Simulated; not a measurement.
A structure relaxed at r2SCAN-D4/def2-SVP, charge 0, singlet:

Cartesian coordinates in Å:
```
C 5.550 -2.299 2.173
C 4.857 -3.534 2.176
N 3.585 -3.660 1.797
C 3.038 -2.505 1.415
C 3.724 -1.284 1.411
N 4.995 -1.149 1.789
C 2.782 -0.281 0.932
N 3.112 0.980 0.807
C 2.250 1.867 0.374
N 0.935 1.665 -0.003
C 0.421 2.891 -0.385
N -0.786 3.165 -0.812
C -1.693 2.226 -0.929
N -1.566 0.878 -0.649
C -2.783 0.282 -0.927
N -3.112 -0.981 -0.808
C -2.249 -1.867 -0.377
N -0.935 -1.665 0.004
C -0.422 -2.891 0.386
N 0.785 -3.165 0.819
C 1.690 -2.225 0.937
N 1.565 -0.877 0.654
C -1.444 -3.920 0.243
N -1.380 -5.227 0.496
C -2.524 -5.864 0.244
C -3.685 -5.213 -0.242
N -3.740 -3.904 -0.491
C -2.592 -3.276 -0.237
C -3.726 1.286 -1.403
N -4.998 1.150 -1.780
C -5.554 2.301 -2.161
C -4.861 3.537 -2.162
N -3.589 3.662 -1.782
C -3.041 2.507 -1.404
C 1.446 3.919 -0.249
N 1.382 5.226 -0.505
C 2.529 5.861 -0.261
C 3.691 5.210 0.222
N 3.745 3.902 0.475
C 2.595 3.275 0.228
H 6.597 -2.264 2.498
H 5.373 -4.445 2.504
H -2.546 -6.945 0.429
H -4.596 -5.796 -0.429
H -6.601 2.266 -2.486
H -5.377 4.448 -2.488
H 2.551 6.941 -0.449
H 4.603 5.792 0.403
Ni -0.001 0.000 0.002
```

(1) Give its formula, name or SMILES and point group.

(2) Summarise the bond lengths by kind (pairs closer than 1.2 times the sum of covalent radii, bridged metal pairs left out).

## Answers

(1) Ni tetrapyrazinoporphyrazine (C₂₄H₈N₁₆Ni). Point group D4h (tolerance 0.1 Å).

(2) 32 × C–N 1.31 to 1.38 Å; 16 × C–C 1.40 to 1.46 Å; 4 × N–Ni 1.91 Å; 8 × C–H 1.10 Å. The metal has 4 neighbours: N 1.91 Å, N 1.91 Å, N 1.91 Å, N 1.91 Å.

Single mean-field runs in def2-SVP are fitted with def2-universal-jkfit. The restricted singlet is unstable towards broken spin symmetry in Hartree–Fock (as tested in another run); at r2SCAN-D4/def2-SVP this wasn't settled.

The r2SCAN-D4/def2-SVP relaxation behind this (49 atoms in its input) took 80 s (wall time) on one NVIDIA H100 GPU, with 4 threads of AMD EPYC 7R13. Launch command: `dft run in.yaml --threads 4 --pin off --events-out ev --progress --plain --max-ram 66560MiB --backend cuda --devices 0, --max-vram 37GiB`. The host and GPU were shared with other jobs. The program was a development build.
